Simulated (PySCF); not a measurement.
All runs: PySCF with density fitting, gas phase, non-relativistic, closed shells, each molecule at its own PBE0-D3(BJ)/def2-TZVP geometry. Shieldings use GIAOs. Starting from B97-2/pcSseg-2, one thing was changed at a time: the functional to KT3, the functional to PBE0, the functional to wB97X-D.

Changes against B97-2/pcSseg-2 in 4 molecules:

```csv
molecule,changed to,mean 1H shielding (ppm),HOMO energy (eV),mean 13C shielding (ppm),mean 17O shielding (ppm)
O=C(F)c1cccs1,KT3,+0.15,+0.79,+6.9,+18.4
O=C(F)c1cccs1,PBE0,-0.17,-0.25,-2.2,-9.5
O=C(F)c1cccs1,wB97X-D,-0.07,-1.98,-3.9,-10.4
C[C@H](O)C(F)(F)F,KT3,-0.01,+1.24,-2.0,-10.9
C[C@H](O)C(F)(F)F,PBE0,-0.10,-0.30,+0.2,+1.3
C[C@H](O)C(F)(F)F,wB97X-D,0.00,-2.24,0.0,+2.8
OCCC(F)(F)F,KT3,-0.02,+1.23,-2.6,-12.0
OCCC(F)(F)F,PBE0,-0.12,-0.30,0.0,+1.8
OCCC(F)(F)F,wB97X-D,0.00,-2.24,+0.2,+4.0
COCC(F)(F)F,KT3,-0.06,+1.15,-2.1,-15.9
COCC(F)(F)F,PBE0,-0.12,-0.28,-0.2,+3.3
COCC(F)(F)F,wB97X-D,0.00,-2.20,-0.1,+6.0
```

For `COC(=O)c1ccco1` the B97-2/pcSseg-2 run gave mean 1H shielding 26.10 ppm, HOMO energy -6.85 eV, mean 13C shielding 57.1 ppm, mean 17O shielding 43.2 ppm. The changed runs lost their labels:

| run | mean 1H shielding (ppm) | HOMO energy (eV) | mean 13C shielding (ppm) | mean 17O shielding (ppm) |
| --- | --- | --- | --- | --- |
| A | 25.96 | -7.11 | 55.5 | 38.7 |
| B | 26.14 | -6.06 | 62.4 | 47.6 |
| C | 26.06 | -8.87 | 54.3 | 40.4 |

Problem. Which run belongs to which change?

Solution. A: PBE0; B: KT3; C: wB97X-D.

| run | change of mean 1H shielding (ppm), here / mean of the others | change of HOMO energy (eV), here / mean of the others | change of mean 13C shielding (ppm), here / mean of the others | change of mean 17O shielding (ppm), here / mean of the others | next best match |
| --- | --- | --- | --- | --- | --- |
| A | -0.14 / -0.13 | -0.26 / -0.28 | -1.6 / -0.6 | -4.5 / -0.8 | KT3 |
| B | +0.04 / +0.02 | +0.79 / +1.10 | +5.3 / +0.1 | +4.4 / -5.1 | PBE0 |
| C | -0.04 / -0.02 | -2.02 / -2.16 | -2.8 / -0.9 | -2.8 / +0.6 | PBE0 |

Each run is given to the change whose mean effect on the other molecules lies nearest, every quantity measured in units of its scatter between molecules.

Problem. Would one quantity have been enough? Give each run to the change with the nearest mean effect on that quantity alone.

Solution. mean 1H shielding: 3 of 3 runs rightly; HOMO energy: 3 of 3 runs rightly; mean 13C shielding: 2 of 3 runs rightly; mean 17O shielding: 0 of 3 runs rightly.

Only sets that this rule tells apart clearly are shown.

Wall times with 11 to 15 atoms in the input: B97-2/pcSseg-2 NMR shielding (5 runs), 37 s to 2.5 min each; wB97X-D/pcSseg-2 NMR shielding (5 runs), 50 s to 3.5 min each; PBE0/pcSseg-2 NMR shielding (5 runs), 44 s to 3.8 min each; KT3/pcSseg-2 NMR shielding (5 runs), 50 s to 3.9 min each. They ran on 1 to 2 threads of various AMD EPYC, Arm Neoverse and Intel Xeon processors. Each time covers all that its run computed. The hosts were shared, so the times are rough.
